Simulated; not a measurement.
`[CH3][GaH][CH]=O` + `SSS` → `CSSS` + `O=[CH][GaH2]`  (substitution at a C–Ga bond)

Program: an electronic-structure code. Geometries: PBE0-D4/def2-TZVP. ΔE: electronic, gas phase. CBS: MP2 limit from def2 TZ/QZ plus the TZ coupled-cluster correction, frozen cores. DFT in def2-TZVPP. B3LYP here is the variant with VWN-RPA as its local correlation; programs differ in this. For Ga outer-core shells are correlated without core-valence functions, which leaves a few kJ/mol of doubt a bond. Scalar relativity is left out up to krypton. One conformer a species, not always the lowest.

`[CH3][GaH][CH]=O`:

Z-matrix (Å, degrees):
```
C
Ga 1 1.963
H 1 1.090 2 112.1
H 1 1.092 2 110.4 3 122.1
H 1 1.094 2 109.4 3 -119.8
C 2 2.021 1 118.0 3 -153.3
H 2 1.572 1 123.7 3 18.5
O 6 1.211 2 113.2 1 77.1
H 6 1.118 2 128.3 1 -103.9
```

`SSS`:

```xyz
5

S     1.271    0.397    1.131
S    -0.434   -0.685    0.807
S    -1.645    0.407   -0.426
H     1.996   -0.067    0.095
H    -1.187   -0.052   -1.607
```

`CSSS`:

Cartesian coordinates in Å:
```
C 0.703 1.226 0.356
S 0.174 0.441 -1.177
S -1.527 -0.520 -0.626
S -0.984 -2.274 0.300
H -0.072 1.890 0.737
H 1.596 1.807 0.112
H 0.960 0.470 1.097
H -0.849 -3.040 -0.799
```

`O=[CH][GaH2]`:

Cartesian coordinates in Å:
```
O 1.520 0.830 0.606
C 0.890 0.464 -0.360
Ga -0.830 -0.438 0.172
H 1.303 0.654 -1.379
H -2.087 0.455 0.444
H -0.795 -1.965 0.517
```

| level | ΔE (eV) |
| --- | --- |
| B3LYP-D4 | 0.27 |
| CAM-B3LYP-D4 | 0.29 |
| BLYP | 0.30 |
| MP2/def2-QZVPP | 0.33 |

(1) What does CCSD(T)/CBS give? (Estimate.)

(2) What do rigid-rotor, harmonic-oscillator terms from PBE0-D4/def2-TZVP frequencies (298.15 K, 1 bar) make of the CCSD(T)/CBS value? (An estimate is asked.)

Largest T1 diagnostic among the species: 0.017.

## Answers

(1) The calculation gave: +0.34 eV. The listed levels differ from it by -0.07, -0.05, -0.04, -0.01 eV.

(2) Computed: ΔZPE = 0.00 eV, ΔH = +0.34 eV, ΔS = -18 J/(mol·K), ΔG = +0.39 eV. Modes under 50 cm⁻¹ make the entropy rough.

The D4 term adds −0.03 eV with B3LYP and −0.02 eV with PBE0; it sums over pairs of atoms, weighted by their polarisabilities, and B3LYP, whose exchange is more repulsive, gets the larger term. Leaving LDA and LC-ωPBE aside and taking each functional with its dispersion term where it has one, the values, not all of them listed here, spread over 0.10 eV, from B97M-V to B2PLYP.

CCSD(T)/CBS has its own doubt, a few kJ/mol and more with outer-core shells, so smaller differences from it don't rank the levels.

Wall-clock times of runs on species here (5 to 9 atoms): LC-wPBE/def2-TZVPP single point (4 runs), 1.6 to 4.2 s each; CAM-B3LYP-D4/def2-TZVPP single point (4 runs), 2 to 5.5 s each; B3LYP-D4/def2-TZVPP single point (4 runs), 2.1 to 7 s each; MP2/def2-QZVPP single point (4 runs), 6.5 to 26 s each; PBE0-D4/def2-TZVP relaxation (4 runs), 9.5 s to 4.2 min each; PBE0-D4/def2-TZVP vibrational analysis (4 runs), 34 s to 3.1 min each. They ran on 2 threads of various Arm Neoverse and Intel Xeon processors. The hosts were shared with other jobs. The program was a development build.
